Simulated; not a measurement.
Calculated with an electronic-structure code (gas phase, PBE0-D4/def2-TZVP geometries, no zero-point term in ΔE). CBS: MP2 limit from def2 TZ/QZ plus the TZ coupled-cluster correction, frozen cores. This one scheme is used for every species. Functionals use def2-TZVPP. B3LYP here is the variant with VWN-RPA as its local correlation; programs differ in this. Scalar relativity is left out up to krypton. Each species was taken in one conformer, which may not be the lowest.

`CC[Si]O` + `S[CH2][ZnH]` → `CC[Si]S` + `O[CH2][ZnH]`  (redistribution)

| level | ΔE (kJ/mol) | difference from CCSD(T)/CBS |
| --- | --- | --- |
| revPBE-D4 | 76.1 | -18.6 |
| PBE0-D4 | 82.8 | -11.9 |
| r2SCANh-D4 | 88.0 | -6.7 |
| r2SCAN0-D4 | 89.9 | -4.8 |
| r2SCAN | 86.7 | -8.0 |
| PBE0 | 82.5 | -12.2 |
| B3LYP | 85.5 | -9.2 |
| r2SCANh | 88.0 | -6.7 |
| r2SCAN0 | 89.8 | -4.9 |
| BHLYP | 92.3 | -2.4 |
| RPA@PBE/def2-TZVPP | 89.3 | -5.4 |
| CCSD/def2-SVP | 78.1 | -16.6 |
| SCS-MP2/def2-TZVPP | 97.5 | 2.8 |
| CCSD(T)/def2-TZVPP | 93.3 | -1.4 |
| HF/def2-QZVPP | 96.1 | 1.4 |
| CCSD/CBS(def2) | 95.9 | 1.2 |
| CCSD(T)/CBS | 94.7 | 0 |

Largest T1 diagnostic among the species: 0.014.

From PBE to PBE0 (25 % exact exchange), in def2-TZVPP and without D4, ΔE moves by +5.7 kJ/mol. Leaving LDA and LC-ωPBE aside and taking each functional with its dispersion term where it has one, the values, not all of them listed here, spread over 17.5 kJ/mol, from revPBE-D4 to ωB97M-V. LDA lies +7.2 kJ/mol from PBE without D4. At CCSD(T), def2-SVP lies −17.7 kJ/mol from the extrapolated value and def2-TZVPP −1.4 kJ/mol.

Wall times of runs on species here (7 to 10 atoms): revPBE-D4/def2-TZVPP single point (4 runs), 1.4 to 3.9 s each on 2 to 4 threads; CCSD(T)/def2-SVP single point (2 runs), 1.9 to 6.5 s each on 2 to 4 threads; MP2/def2-QZVPP single point, 14 s on 4 threads; PBE0-D4/def2-TZVP vibrational analysis (4 runs), 71 s to 6.8 min each on 2 to 4 threads. They ran on Arm Neoverse V1 or Arm Neoverse V2 (where recorded). Some hosts were shared, and the program was a development build.
